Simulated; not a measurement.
Relaxed structures of C2H5BSi, closed shell (PBE0-D4/def2-TZVP; forces vanish, vibrations not checked; lower isomers may exist, and structures with a doubtful reference or unclear bonds are left out; Å). Computed with an electronic-structure code (basis: def2-TZVPP); correlated methods freeze the cores.

Task: Rank them by CCSD(T) energy, lowest first, and give each one's height above the lowest. Links in brackets join atoms within 1.22 times the sum of their covalent radii (1.1 for two metals). (Judge from chemistry; the value comes from the calculation.)
A.
C₂H₅BSi ([SiH2][C]1[BH][CH2]1)
```
9
angstrom
Si -0.6817 1.3477 -0.9461
C 0.0163 0.0626 -0.1006
B 1.0797 -0.9582 -0.0284
C 0.0305 -0.8684 1.0917
H -0.1133 1.8175 -2.2272
H -1.8806 2.1094 -0.5215
H 2.0388 -1.4634 -0.5034
H -0.7715 -1.6039 1.1709
H 0.2819 -0.4433 2.0646
```
B.
C₂H₅BSi ([SiH3][C]1[BH][CH]1)
```
9
angstrom
Si -0.7812 1.1254 -1.1709
C 0.1485 -0.1479 -0.2055
B 1.2277 -1.1299 0.0535
C 0.1403 -0.8188 0.9713
H 0.1296 2.2636 -1.4536
H -1.9701 1.6193 -0.4276
H 2.2098 -1.6988 -0.2749
H -0.4767 -0.8537 1.8595
H -1.2196 0.5199 -2.4541
```
C.
C₂H₅BSi ([CH2][Si]1[BH][CH2]1)
```
9
angstrom
Si 0.1944 0.1554 -0.6518
C -0.8179 1.4555 -1.0467
B 1.2109 -1.2483 0.0763
C 0.1509 -0.9922 1.0720
H -0.9750 1.7274 -2.0838
H -1.3401 2.0434 -0.3021
H 2.3534 -1.5457 0.1704
H -0.9229 -0.9109 0.8602
H 0.3272 -1.0345 2.1469
```

Result: The calculation gives: B (0.000 eV), A (1.357 eV), C (1.504 eV). Heights count from the lowest.

T1 diagnostic: at most 0.016. The restricted Hartree–Fock reference is unstable towards an unrestricted one at one or more of these structures.

For scale, one of the runs: CCSD(T)/def2-TZVPP, 205 basis functions, launched by `dft run in.yaml --threads 2 --pin off --events-out ev --progress --plain --max-ram 4352MiB`. Time: 68 s of wall clock on 2 CPU threads of an Arm Neoverse V1; the host was shared. Peak host memory: 2.6 GiB.
